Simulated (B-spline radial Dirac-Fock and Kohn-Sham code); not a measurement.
**Core and valence levels of Pu⁴⁹⁺**

System: Pu⁴⁹⁺ in the configuration 1s2 2s2 2p6 3s2 3p6 3d10 4s2 4p6 4d9; nuclear rms radius 5.8948 fm (A = 244).

Method: Dirac-Fock energy differences between relaxed states, corrected for Breit and QED terms. Computed with a radial finite-basis atomic code. No correlation. Energies are counted from the vacuum level. Not every subshell is listed.

All terms are in eV, carry their sign (relaxation lowers the binding energy) and add up to the binding energy; ⟨r⟩ is the mean radius of the orbital in the initial state.

```csv
subshell,−ε (Koopmans),relaxation,Gaunt,retardation,self-energy,vacuum polarisation,binding energy,⟨r⟩ (bohr)
K,125059.0,-74.63,-574.82,55.95,-372.73,95.99,124188.8,0.013
L1,25665.7,-32.58,-72.32,5.82,-61.85,15.40,25520.2,0.055
L2,24824.9,-38.41,-120.57,11.49,-6.09,1.96,24673.3,0.044
L3,20559.5,-32.11,-76.33,18.26,-5.74,-0.45,20463.1,0.055
M1,8334.1,-9.89,-15.56,1.31,-14.80,3.68,8298.8,0.141
M2,7956.7,-11.10,-25.22,2.00,-1.87,0.52,7921.1,0.133
M3,6939.6,-8.99,-15.85,3.90,-1.61,-0.14,6916.9,0.151
M4,6355.8,-11.42,-11.38,1.06,0.89,-0.16,6334.8,0.130
N1,3676.5,-1.75,-4.89,0.49,-4.62,1.15,3666.9,0.291
N2,3502.8,-1.90,-7.67,0.68,-0.57,0.17,3493.5,0.286
N3,3183.1,-1.50,-4.78,1.29,-0.51,-0.04,3177.6,0.314
"N4,5",2876.2,-1.64,-2.73,0.44,0.16,-0.05,2872.4,0.310
```

For the deepest level, K (1s), the Breit terms make up -0.418 % of the binding energy, QED -0.223 % and orbital relaxation -0.060 %.

Spin-orbit splittings: 2p 4210.2 eV, 3p 1004.1 eV, 4p 315.9 eV.

Going to the tabulated ground configuration of the next ion removes an electron from N4,5 (4d), computed at 2872.4 eV. NIST lists 2844 ± 4 eV as the ionisation energy of this species (theoretical), -28.41 eV from the computed value. Where a p, d or f shell is open in either ion the computed value averages over both j values and all terms, while the table refers to the lowest levels; that difference holds spin-orbit splitting (largest in heavy or highly charged ions), term energies where several electrons share open shells, and correlation, and it can reach 10 % or more.
